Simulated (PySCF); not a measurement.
A GIAO shielding run with PySCF (density fitting, non-relativistic, gas phase) on `C=C[SiH2]SC(=C=O)C=O`, C$_{5}$H$_{6}$O$_{2}$SSi:

```
$ OMP_NUM_THREADS=1 python probes_run.py task.json out

{"job": {"kind": "nmr", "xc": "PBE0", "basis": "pcSseg-1"}, "charge": 0, "multiplicity": 1}
C      2.522215    -0.703246     0.873745
C      1.750152    -0.421047    -0.161808
Si     0.196463    -1.371051    -0.627013
S     -1.260065    -0.058943    -1.641422
C     -1.755437     1.057256    -0.326639
C     -2.519083     2.052189    -0.714439
O     -3.185093     2.908352    -1.106788
C     -1.308301     0.803870     1.006792
O     -0.577562    -0.117876     1.309160
H      2.287838    -1.509187     1.547973
H      3.415334    -0.140859     1.101169
H      2.033821     0.403742    -0.808016
H      0.526757    -2.082199    -1.877614
H     -0.461907    -2.325042     0.248171
H     -1.669545     1.512033     1.766262
```

Hardware: 1 thread of an Arm Neoverse V1, shared host. The job also computes population analyses, field gradients.

Question: How large is the calculation?

Answer: 82 electrons, 197 basis functions and 1067 auxiliary functions.

Question: How long does it take, and how much memory does it need?

Answer: 40 s of wall time, with 15 SCF cycles and 5 response iterations; peak memory 0.88 GiB. Times on a shared host scatter by some tens of per cent.
